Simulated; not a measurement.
`C=CB1C[SiH2]1` and `B1C[SiH2]1` differ in one atom or group.

PBE0-D4/def2-TZVP geometries, multiplicity 1. Each molecule was computed in one conformer, which needn't be the lowest.

```json
{"property": "HOMO energy (PBE0/def2-TZVPP) / eV", "`C=CB1C[SiH2]1`": "-6.54"}
{"property": "HOMO–LUMO gap (ωB97M-V/def2-TZVPP) / eV", "`C=CB1C[SiH2]1`": "8.70"}
{"property": "LUMO energy (ωB97M-V/def2-TZVPP) / eV", "`C=CB1C[SiH2]1`": "0.09"}
{"property": "size of the dipole moment (B3LYP/def2-TZVPP) / D", "`C=CB1C[SiH2]1`": "0.65"}
{"property": "LUMO energy (B3LYP/def2-TZVPP) / eV", "`C=CB1C[SiH2]1`": "-2.09"}
{"property": "size of the dipole moment (ωB97M-V/def2-TZVPP) / D", "`C=CB1C[SiH2]1`": "0.62"}
```

Problem. What does the change do to each property? (Best estimate.)

Solution. Computed: 
```csv
property,`B1C[SiH2]1`,shift
HOMO energy (PBE0/def2-TZVPP) / eV,-6.95,-0.41
HOMO–LUMO gap (ωB97M-V/def2-TZVPP) / eV,9.45,0.75
LUMO energy (ωB97M-V/def2-TZVPP) / eV,0.43,0.34
size of the dipole moment (B3LYP/def2-TZVPP) / D,0.88,0.23
LUMO energy (B3LYP/def2-TZVPP) / eV,-1.68,0.41
size of the dipole moment (ωB97M-V/def2-TZVPP) / D,0.89,0.27
```

With PBE0 the HOMO falls by 0.41 eV and the LUMO rises by 0.42 eV, so the gap widens by about 0.83 eV. PBE moves the HOMO by -0.42 eV and ωB97M-V by -0.41 eV. Dipoles are sizes alone; their direction can turn.

B3LYP here is the variant with VWN-RPA as its local correlation; programs differ in this.

Positive LUMOs are unbound, so they and the gaps depend on the basis.

Wall-clock times of runs on species here (8 to 12 atoms): PBE0-D4/def2-TZVPP single point (2 runs), 1.9 to 2.9 s each on 2 to 4 threads; B97M-V/def2-TZVPP single point, 6.5 s on 2 threads; wB97M-V/def2-TZVPP single point (2 runs), 7.5 to 12 s each on 2 to 4 threads; PBE0-D4/def2-TZVP relaxation (2 runs), 17 to 40 s each on 2 to 4 threads; PBE0-D4/def2-TZVP vibrational analysis, 48 s on 2 threads. The processor was Arm Neoverse V2. The hosts were shared, and the program was a development build.
